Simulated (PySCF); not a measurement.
# Computed structure and properties of [Eu(HCOO)2]+

System: [Eu(HCOO)2]+ (singlet in the valence; each metal's 4f electrons, 6 of them, lie in its core potential, out of spins and levels); start: template (D2d). Method: PySCF 2.14.0, RKS B3LYP, Eu lcecp-1-SVP with ECP52, O def2-SVP, C def2-SVP, H def2-SVP; non-relativistic Hamiltonian with scalar-relativistic core potentials where named; density fitting; no spin-orbit coupling.

Input of the relaxation:

```python
mol = gto.M(atom='''
Eu     0.00000    -0.00000     0.00000
O      0.77780     0.77780     2.22830
O     -0.77780    -0.77780     2.22830
C     -0.00000     0.00000     2.84830
H     -0.00000     0.00000     3.94830
O      0.77780    -0.77780    -2.22830
O     -0.77780     0.77780    -2.22830
C      0.00000    -0.00000    -2.84830
H      0.00000    -0.00000    -3.94830''',
    basis={'Eu': 'lcecp-1-SVP', 'O': 'def2-SVP', 'C': 'def2-SVP', 'H': 'def2-SVP'},
    ecp={'Eu': 'lcecp-1-SVP'},
    charge=1, spin=0)
mf = dft.RKS(mol, xc='B3LYP')
mf.grids.atom_grid = (50, 194)  # f atoms: unpruned, at least (60, 302)
mf = mf.density_fit()  # fitting sets: Eu AutoAux, O def2-universal-JKFIT, C def2-universal-JKFIT, H def2-universal-JKFIT
mf.conv_tol = 1e-08; mf.max_cycle = 55
mf.kernel(dm0)  # dm0: converged density of the start geometry
# quasi-Newton relaxation in Cartesian coordinates to a largest gradient under 0.00045 Eh/bohr, steps kept in the point group
```

Run from Python with OMP_NUM_THREADS=2; the lines above give its settings. Where DIIS fails, smearing, a level shift and second-order steps follow.
It took 44 s on 2 threads of Arm Neoverse V1, on a shared host, from the converged density of the start.

Course of the relaxation:

```csv
step,energy above end (eV),largest force component within the symmetry (eV/Å)
0,0.7031,1.576
1,0.3778,0.711
2,0.0511,0.533
3,0.0049,0.273
4,0.0000,0.029
5,0.0000,0.003
```

Relaxed geometry (D2d):

```xyz
9

Eu    0.0000    0.0000    0.0000
O     0.7799    0.7799    2.0026
O    -0.7799   -0.7799    2.0026
C     0.0000    0.0000    2.6449
H     0.0000    0.0000    3.7515
O     0.7799   -0.7799   -2.0026
O    -0.7799    0.7799   -2.0026
C     0.0000    0.0000   -2.6449
H     0.0000    0.0000   -3.7515
```

| contact | Å |
| --- | --- |
| Eu1–O2 (HCOO) | 2.286 |
| Eu1–O6 (HCOO) | 2.286 |

On the finer grid (75, 302):

| Property | Result |
| --- | --- |
| HOMO | -13.52 eV |
| LUMO | -7.36 eV |
| Dipole about the centre of mass | 0.00 D |
| Set of Mulliken populations of Eu1 outside the core potential | s 2.24, p 6.24, d 0.99, f 0.08 |
| D3(BJ) dispersion energy (not in the energies) | -0.316 eV |

| atom | Mulliken (e) | Löwdin (e) | spin (e) |
| --- | --- | --- | --- |
| Eu1 | 1.46 | 1.15 | 0.00 |
| O2 | -0.38 | -0.18 | 0.00 |
| O3 | -0.38 | -0.18 | 0.00 |
| C4 | 0.43 | 0.23 | 0.00 |
| H5 | 0.11 | 0.06 | 0.00 |
| O6 | -0.38 | -0.18 | 0.00 |
| O7 | -0.38 | -0.18 | 0.00 |
| C8 | 0.43 | 0.23 | 0.00 |
| H9 | 0.11 | 0.06 | 0.00 |

The 4f levels lie in the core potential and are missing. Their spin isn't counted.

On the grid (50, 194), as all that follows. Harmonic modes: 2 unstable but soft, so probably a saddle point, though modes this soft are near the noise (counted below −25 cm⁻¹); lowest -30 cm⁻¹ (negative: unstable), highest 3112 cm⁻¹, zero-point energy 1.270 eV.

Taking off one HCOO (charge -1, singlet; the rest: singlet) in vacuum, both parts rigid, costs 15.12 eV; the small basis without counterpoise inflates it. Most of it is the attraction of opposite charges; other ways to part are cheaper, and one spin state was tried for the rest.

Rigid scan of HCOO along the line from its metal:

| distance to the donors' midpoint (Å) | energy (eV) |
| --- | --- |
| 1.70 | 1.076 |
| 1.80 | 0.424 |
| 1.90 | 0.094 |
| 2.00 | 0.000 |
| 2.10 | 0.075 |
| 2.20 | 0.269 |
| 2.40 | 0.876 |
| 2.70 | 2.004 |
| 3.10 | 3.461 |
| 3.60 | 4.874 |

One start shape was tried, so this needn't be the lowest isomer.

An lcecp potential fixes the number of 4f electrons, so in runs with it no electron can move into or out of that shell.
